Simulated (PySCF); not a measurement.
## Computed properties of In(H)(Cl)2(HOMe) (CH5Cl2InO), SMILES CO.[Cl][InH][Cl] (of its parts, which are bonded in the computed structure), neutral, multiplicity 1

In(H)(Cl)2(HOMe) (CH5Cl2InO), SMILES CO.[Cl][InH][Cl] (of its parts, which are bonded in the computed structure), neutral, multiplicity 1. The structure is a stationary point at PBE0-D3(BJ)/def2-SVP. The def2 effective core potentials stand for the cores of In; spin–orbit coupling is left out. The values are those of a single conformer. All values are computed for the isolated molecule unless a solvent is named; none is compared with measurement here.

**Structure.** All 24 harmonic modes at PBE0-D3(BJ)/def2-SVP (PySCF) are real, so it is a minimum.

**Vibrations.** The strongest infrared lines (harmonic, unscaled, degenerate partners summed) lie at 649 cm⁻¹ (165 km/mol, H 92 %), 3727 cm⁻¹ (142 km/mol, H 94 %), 1878 cm⁻¹ (111 km/mol, H 99 %). The softest mode is at 63 cm⁻¹ and the zero-point energy is 39.2 kcal/mol.

**Electronic structure.** M06-2X/def2-TZVP (PySCF) places the frontier levels at -9.76 and -0.32 eV, a gap of 9.44 eV, and gives a dipole moment of 3.90 D and a mean polarisability of 75.7 bohr³. PBE/def2-TZVP (PySCF) at the same geometry gives -7.08 and -2.02 eV, so its gap is 4.38 eV narrower. An orbital gap is neither the optical nor the fundamental gap.

**Excitations.** TDDFT-M06-2X/def2-SVPD (PySCF) has S1 at 6.48 eV (191 nm, f = 0.039, weak); the most intense of the 10 singlets computed lies at 7.90 eV (f = 0.13). T1 (TDA) is at 5.84 eV. TDDFT-PBE/def2-SVPD (PySCF) puts S1 at 5.19 eV. No vertical singlet excitation falls in the visible range (under 3.1 eV).
